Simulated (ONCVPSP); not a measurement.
## radon, ONCV: configuration errors across variants

radon (Rn), optimised norm-conserving Vanderbilt (ONCV), made with ONCVPSP 4.0.1 (LDA (Perdew-Wang 92), fully relativistic). Core [Xe], reference 4f14 5d10 6s2 6p6. Waves: 6s: rc 1.65 bohr, ncon 4, nbas 9, qcut 3.1 1/bohr, 2 projectors, debl 3.7 Ha; 6p: rc 2.05 bohr, ncon 3, nbas 6, qcut 4.2 1/bohr, 2 projectors, debl 0.4 Ha; 5d: rc 1.35 bohr, ncon 4, nbas 8, qcut 10.5 1/bohr, 3 projectors, debl 0.8 Ha; 4f: rc 0.40 bohr, ncon 4, nbas 7, qcut 29.5 1/bohr, 2 projectors, debl 2.5 Ha. Local part: polynomial inside 0.40 bohr (lpopt 1, dvloc0 -1 Ha). Core correction: Teter function, fcfact 4.25, rcfact 1.3.

Open shells are filled in proportion to 2j + 1.

In the d channel the program set the typed energies aside and used -1.627, 0.250, 1.050 Ha (j = l + 1/2; the other j can differ). In the f channel the program set the typed energies aside and used -7.822, 0.250 Ha (j = l + 1/2; the other j can differ).

All-electron excitation energies from the reference (eV): (1) 4f14 5d10 6s2 6p5 12.209; (2) 4f14 5d10 6s2 6p4 33.101; (3) 4f14 5d10 6s2 6p3 63.399; (4) 4f14 5d9 6s2 6p6 53.079.

A true bound ghost makes a file unfit for plane-wave use even where its test errors are small: the radial tests pick states by their node count and pass the ghost by.

The file “f: rc 0.28; local potential polynomial inside 0.28 bohr (lpopt 1, dvloc0 -1 Ha)” misses its own reference levels by 1.6 eV.

Errors AE − PS in meV (a dash: test not solved or not reliable):

```csv
change,(1),(2),(3),(4),bound ghosts,GHOST(+) flags above zero
base,+1.1,+5.0,+16,-175,"s, p3/2, p1/2","d5/2, d3/2"
"f: rc 0.28; local potential polynomial inside 0.28 bohr (lpopt 1, dvloc0 -1 Ha)",+1.1,+5.3,+17,-165,"s, p3/2, d5/2, p1/2, d3/2","s, p3/2, f7/2, f5/2"
f: rc 0.48,+1.1,+5.0,+16,-175,"s, p3/2, p1/2","d5/2, d3/2"
f: rc 0.5,+1.1,+5.0,+16,-175,"s, p3/2, p1/2","d5/2, d3/2"
f: rc 0.56,+1.1,+5.0,+16,-175,"s, p3/2, p1/2","d5/2, d3/2"
```

Give the same row for: f: rc 0.34; local potential polynomial inside 0.34 bohr (lpopt 1, dvloc0 -1 Ha).

+1.1, +5.1, +16, -170; bound ghosts: s, p3/2, d5/2, p1/2, d3/2; GHOST(+) flags above zero: s, f7/2, f5/2.

Cost: 6 timed runs behind this took 12 to 15 s of wall time each (median 13 s), on one thread (processor not recorded).
